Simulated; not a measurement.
Start from `N=[C](N)[GeH3]` and change one atom or group to get `N=C(N)Br`.

PBE0-D4/def2-TZVP geometries, multiplicity 1. Each molecule was computed in one conformer, which needn't be the lowest.

Scalar relativity is left out up to krypton. Spin–orbit coupling is left out; it splits and shifts lone-pair levels of the heavy atoms by tenths of an eV.

| property | `N=[C](N)[GeH3]` |
| --- | --- |
| HOMO energy (B3LYP/def2-TZVPP) / eV | -6.93 |
| HOMO–LUMO gap (PBE/def2-TZVPP) / eV | 5.10 |
| HOMO energy (PBE/def2-TZVPP) / eV | -5.84 |
| size of the dipole moment (B3LYP/def2-TZVPP) / D | 3.20 |
| size of the dipole moment (ωB97M-V/def2-TZVPP) / D | 3.20 |
| HOMO energy (ωB97M-V/def2-TZVPP) / eV | -9.44 |

(1) Give the same properties after the change, and the shifts. (An estimate is asked.)

## Answers

(1) The calculation gave: 
```
                                          property  `N=C(N)Br`  shift
               HOMO energy (B3LYP/def2-TZVPP) / eV       -7.41  -0.48
               HOMO–LUMO gap (PBE/def2-TZVPP) / eV        5.25   0.15
                 HOMO energy (PBE/def2-TZVPP) / eV       -6.35  -0.51
  size of the dipole moment (B3LYP/def2-TZVPP) / D        3.89   0.69
size of the dipole moment (ωB97M-V/def2-TZVPP) / D        3.89   0.69
             HOMO energy (ωB97M-V/def2-TZVPP) / eV       -9.91  -0.47
```

With PBE0 the HOMO falls by 0.49 eV and the LUMO falls by 0.34 eV, so the gap widens by about 0.15 eV. PBE moves the HOMO by -0.51 eV and ωB97M-V by -0.47 eV. Dipoles are sizes alone; their direction can turn.

B3LYP here is the variant with VWN-RPA as its local correlation; programs differ in this.

Positive LUMOs are unbound, so they and the gaps depend on the basis.

Wall times of runs on species here (7 to 10 atoms): PBE0-D4/def2-TZVPP single point (2 runs), 1.7 to 2.6 s each; B97M-V/def2-TZVPP single point, 4.7 s; wB97M-V/def2-TZVPP single point (2 runs), 6 to 10 s each; PBE0-D4/def2-TZVP relaxation (2 runs), 15 to 34 s each; PBE0-D4/def2-TZVP vibrational analysis, 52 s. They ran on 4 threads of Arm Neoverse V1 (where recorded). Some hosts were shared, and the program was a development build.
